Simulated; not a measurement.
Reactions of CH3F3Ti (`[CH3][Ti]([F])([F])[F]`).

Gas-phase electronic energies from the program, PBE0-D4/def2-TZVP geometries. CCSD(T)/CBS adds triple-zeta CCSD(T) − MP2 to the extrapolated MP2 energy (def2 sets, frozen cores). This one scheme is used for every species. def2 core potentials past Kr. For Br, Ga, In, Sc, Sn, Ti outer-core shells are correlated without core-valence functions, which leaves a few kJ/mol of doubt a bond. Scalar relativity is left out up to krypton. One conformer a species, not always the lowest.

Task: Order these by ΔE at CCSD(T)/CBS, lowest first. (Estimate.)
A. `[CH3][Ti]([F])([F])[F]` + `CC1=CC(C(F)(F)F)=[O+][In-]([CH3])([CH3])[O]1` → `CC1=CC(C(F)(F)F)=[O+][Ti-]([F])([F])([F])[O]1` + `[CH3][In]([CH3])[CH3]`
B. `[CH3][Ti]([F])([F])[F]` + `CCO` → `CC[O][Ti]([F])([F])[F]` + CH₄
C. `[CH3][Ti]([F])([F])[F]` + `[F][Sc]([Cl])[O][SiH3]` → `[F][Ti]([F])([F])[F]` + `[CH3][Sc]([Cl])[O][SiH3]`
D. `[CH3][Ti]([F])([F])[F]` + HCl → `[CH3][Ti]([F])([F])[Cl]` + H–F
E. `[CH3][Ti]([F])([F])[F]` + `CC[O][Sn]([CH3])([Cl])[Cl]` → `CC[O][Ti]([F])([F])[F]` + `[CH3][Sn]([CH3])([Cl])[Cl]`
F. `[CH3][Ti]([F])([F])[F]` + `O[SiH](O)Br` → `[OH][Ti]([F])([F])[F]` + `C[SiH](O)Br`
G. `[CH3][Ti]([F])([F])[F]` + `FC(F)(F)C[O][GaH2]` → `FC(F)(F)C[O][Ti]([F])([F])[F]` + `[CH3][GaH2]`

Result: B (-169.9 kJ/mol), E (-127.3 kJ/mol), G (-61.3 kJ/mol), F (-34.3 kJ/mol), A (-3.0 kJ/mol), D (+12.7 kJ/mol), C (+64.3 kJ/mol).

Largest T1 diagnostic: 0.023, for `[F][Ti]([F])([F])[F]`.

Wall times of runs on species here (2 to 23 atoms): PBE0-D4/def2-TZVP relaxation (21 runs), 0.65 s to 2 min each on 2 to 11 threads, plus one NVIDIA H100 GPU for 8 of the runs; PBE0-D4/def2-TZVP vibrational analysis (19 runs), 1.2 s to 6 min each on 2 to 4 threads, plus one NVIDIA H100 GPU for 6 of the runs. They ran on various AMD EPYC, Arm Neoverse and Intel Xeon processors (where recorded). Some hosts and some GPUs were shared, and the program was a development build.
